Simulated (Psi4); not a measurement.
acetic acid (C2H4O2), singlet, geometry from GFN2-xTB. Base run: MP2/6-31G (Psi4).

The Psi4 input:
```
memory 2 GB

molecule {
0 1
  C    -0.00315599    0.15499744    0.00211695
  O     0.17039265    1.34242476    0.01690963
  O    -1.22753391   -0.39207402    0.00355055
  H    -1.90744240    0.29943580    0.01779441
  C     1.07040744   -0.89412184   -0.01979608
  H     2.04770176   -0.42261924   -0.02046975
  H     0.96302272   -1.53432562    0.85236222
  H     0.95033928   -1.51055050   -0.90729357
}

set basis 6-31g

energy('mp2')
print_variables()
```

The base run was repeated with changes; each row names its change, and settings that it needs were set with it.

```json
[
 {"change": "base", "ΔE vs base (mEh)": "0.000", "MP2 correlation (Eh)": "-0.42839", "basis functions": "44"},
 {"change": "puream = off", "ΔE vs base (mEh)": "-0.010", "MP2 correlation (Eh)": "-0.42840", "basis functions": "44"},
 {"change": "scf_type = pk; mp2_type = conv", "ΔE vs base (mEh)": "-0.287", "MP2 correlation (Eh)": "-0.42844", "basis functions": "44"},
 {"change": "freeze_core = on", "ΔE vs base (mEh)": "4.788", "MP2 correlation (Eh)": "-0.42360", "basis functions": "44"},
 {"change": "method = mp4", "ΔE vs base (mEh)": "-31.127", "MP2 correlation (Eh)": "-0.42844", "basis functions": "44"},
 {"change": "method = qcisd(t)", "ΔE vs base (mEh)": "-30.158", "MP2 correlation (Eh)": "-0.42844", "basis functions": "44"},
 {"change": "method = dlpno-mp2", "ΔE vs base (mEh)": "0.101", "MP2 correlation (Eh)": "-0.42829", "basis functions": "44"},
 {"change": "method = cisd", "ΔE vs base (mEh)": "35.355", "MP2 correlation (Eh)": "-0.42844", "basis functions": "44"},
 {"change": "method = scs-mp2", "ΔE vs base (mEh)": "7.189", "MP2 correlation (Eh)": "-0.42844", "basis functions": "44"},
 {"change": "method = ccsd(t)", "ΔE vs base (mEh)": "-29.405", "MP2 correlation (Eh)": "-0.42844", "basis functions": "44"}
]
```
